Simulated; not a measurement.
Reactions of C4H8Si, SMILES `C=CC(=C)[SiH3]`.

Gas-phase electronic energies from the program, PBE0-D4/def2-TZVP geometries. CBS: MP2 limit from def2 TZ/QZ plus the TZ coupled-cluster correction, frozen cores. This one scheme is used for every species. For Br, Ga, Se outer-core shells are correlated without core-valence functions, which leaves a few kJ/mol of doubt a bond. Scalar relativity is left out up to krypton. Each species was taken in one conformer, which may not be the lowest.

| reaction | HF/CBS(def2) (kJ/mol) | CCSD(T)/CBS(def2) (kJ/mol) |
| --- | --- | --- |
| `C=CC(=C)[SiH3]` + H–F → `C=CC(=C)F` + SiH₄ | 35 | 67 |
| `C=CC(=C)[SiH3]` + `[OH][Ga]([Cl])[Cl]` → `[SiH3][O][Ga]([Cl])[Cl]` + `C=CC=C` | -133 | -101 |
| `C=CC(=C)[SiH3]` + `N[SiH3]` → `C=CN[SiH3]` + `C=C[SiH3]` | 19 | 33 |
| `C=CC(=C)[SiH3]` + `[OH][Al]([Cl])[Cl]` → `[SiH3][O][Al]([Cl])[Cl]` + `C=CC=C` | -146 | -111 |
| `C=CC(=C)[SiH3]` + `SS` → `C=C([SiH3])SS` + `C=C` | 26 | 12 |
| `C=CC(=C)[SiH3]` + `OC(F)[SiH3]` → `OC(F)[SiH2][SiH3]` + `C=CC=C` | -4 | -5 |
| `C=CC(=C)[SiH3]` + HBr → `C=C([SiH3])Br` + `C=C` | 35 | 37 |
| `C=CC(=C)[SiH3]` + H₂O → `C=CC(=C)O` + SiH₄ | 32 | 55 |
| `C=CC(=C)[SiH3]` + `[SiH3]C1=CN1` → `[SiH3]C1=CN1[SiH3]` + `C=CC=C` | -39 | -29 |
| `C=CC(=C)[SiH3]` + `F[Si](F)(F)[SeH]` → `C=C[Se][Si](F)(F)F` + `C=C[SiH3]` | 33 | 33 |

Largest T1 diagnostic: 0.014, for `[SiH3]C1=CN1[SiH3]`.

Wall times of runs on species here (2 to 13 atoms): PBE0-D4/def2-TZVP relaxation (25 runs), 0.76 to 69 s each on 2 to 4 threads, plus one NVIDIA H100 GPU for 4 of the runs; PBE0-D4/def2-TZVP vibrational analysis (19 runs), 0.8 s to 2.8 min each on 2 to 4 threads, plus one NVIDIA H100 GPU for 2 of the runs. They ran on various AMD EPYC and Arm Neoverse processors (where recorded). Some hosts and some GPUs were shared, and the program was a development build.
